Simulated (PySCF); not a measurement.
Species: C₆H₆F₂N (doublet state).
Atom-mapped SMILES: `[F:1][C:2]([F:3])[C:4]1=[N:5][C@H:6]1[CH:7]1[CH2:8][CH2:9]1` (hydrogens: H10 on C6; H11 on C7; H12, H13 on C8; H14, H15 on C9)

Cartesian coordinates in Å at the GFN2-xTB level; atoms count from 1:
```
atom  x, y, z in Å
F1     3.8071    0.4496   -0.6304
C2     2.5594    0.0072   -0.6446
F3     2.2592   -0.4937   -1.8392
C4     1.7126    0.0142    0.3908
N5     1.4801    0.3855    1.6303
C6     0.4139   -0.3497    0.9631
C7    -0.8383    0.3866    0.5911
C8    -1.2722    0.4037   -0.8489
C9    -2.0470   -0.3842    0.1620
H10    0.2799   -1.3897    1.2545
H11   -0.9897    1.2913    1.1668
H12   -0.6746   -0.1393   -1.5654
H13   -1.7030    1.3120   -1.2410
H14   -3.0185   -0.0248    0.4634
H15   -1.9733   -1.4607    0.1257
```

The hyperfine couplings belong to this conformer and change with its torsions.

Theory: PySCF 2.14.0, UKS B3LYP, pcH-1 on C F H N, non-relativistic, mean-field spin-orbit, GIAO. Geometry: GFN2-xTB, one conformer, isolated molecule. GFN2-xTB frequencies show an imaginary mode (31i cm⁻¹), so this geometry is no minimum at that level. Couplings are sensitive to structure, and on GFN2-xTB geometries they can be far from those on DFT ones. Stability of the SCF solution: not tested. ⟨S²⟩ is 0.774 where a pure state has 0.75.

Give the principal g shifts and their parts.

```json
{"Δg (ppm)": "relativistic mass correction", "1": "-251", "2": "-251", "3": "-251"}
{"Δg (ppm)": "gauge correction", "1": "-8", "2": "50", "3": "46"}
{"Δg (ppm)": "orbital Zeeman/spin–orbit", "1": "-85", "2": "2381", "3": "4750"}
{"Δg (ppm)": "total", "1": "-343", "2": "2181", "3": "4546"}
```

So g = 2.00198, 2.00450, 2.00686 and g_iso = 2.00445; the tensor is rhombic: the two nearest values differ by 48 % of g3 − g1. Axes: g2 points within 7° of the C2–F3 bond and g3 points within 3° of the C4–C6 bond.

At 9.633 GHz, how far is the centre of the isotropic spectrum from where a free electron (g = 2.002319) resonates?

B = hν/(g μB) with μB/h = 13.99624 MHz/mT gives 343.73 mT for the free electron and 343.36 mT at g_iso, 0.36 mT lower.

What effective moment and Curie constant follow for a powder?

With the mean of g² = 4.0178 and S(S+1) = 0.75: μ_eff = √(⟨g²⟩S(S+1)) = 1.736 μB and χT = 0.12505·⟨g²⟩·S(S+1) = 0.377 cm³ K/mol (cgs; spin-Hamiltonian part alone).

In a frozen sample, at which fields do the three g values resonate at 9.5, 34, 94 and 263 GHz (hyperfine left aside), and which band first spreads them over more than twice a line width of 0.5 mT?

```csv
band,GHz,B(g3) mT,B(g2) mT,B(g1) mT,spread mT
X,9.5,338.22,338.61,339.04,0.83
Q,34.0,1210.46,1211.88,1213.41,2.96
W,94.0,3346.56,3350.50,3354.73,8.17
J,263.0,9363.24,9374.28,9386.10,22.86
```

The spread grows in proportion to the frequency. Q band is the first where it exceeds 1.0 mT.

The Mulliken spin populations are largest on N5 (+0.59), C2 (+0.49) and C4 (-0.17).

The HOMO–LUMO gaps are 7.12 eV among the α and 4.04 eV among the β orbitals.

The SMILES draws the unpaired electron on C2; the largest computed Mulliken spin population is on N5 (0.59 against 0.49).

Run time: the PySCF run behind this (15 atoms in its input) took 2.7 min on one thread of AMD EPYC, with a peak memory of 0.97 GiB. The host was shared with other jobs.
